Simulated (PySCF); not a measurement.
All values below come from TPSSh-D3(BJ)/def2-TZVP // B3LYP-D3(BJ)/def2-TZVP in PySCF 2.14.0. All species are isolated molecules in the gas phase. Delta-SCF ions had no search for a lower state. Excitations are Tamm–Dancoff values on a coarser integration grid. The basis has no diffuse functions, so Rydberg states are missing or too high.

Reference species (SMILES): `N#CC(C)=O` (neutral, multiplicity 1).

```yaml
vertical ionisation energy (Delta-SCF): 10.90 eV
S1 excitation (TDA): 4.01 eV
```

Changed species: `[C](C)([GeH3])=O` (X = germyl; the reference has X = cyano).

**Question.** Predict the effect on the vertical ionisation energy (Delta-SCF) and S1 excitation (TDA).

**Answer.** the vertical ionisation energy (Delta-SCF) drops by 2.05 eV, to 8.85 eV; the S1 excitation (TDA) decreases by 0.25 eV, to 3.76 eV.
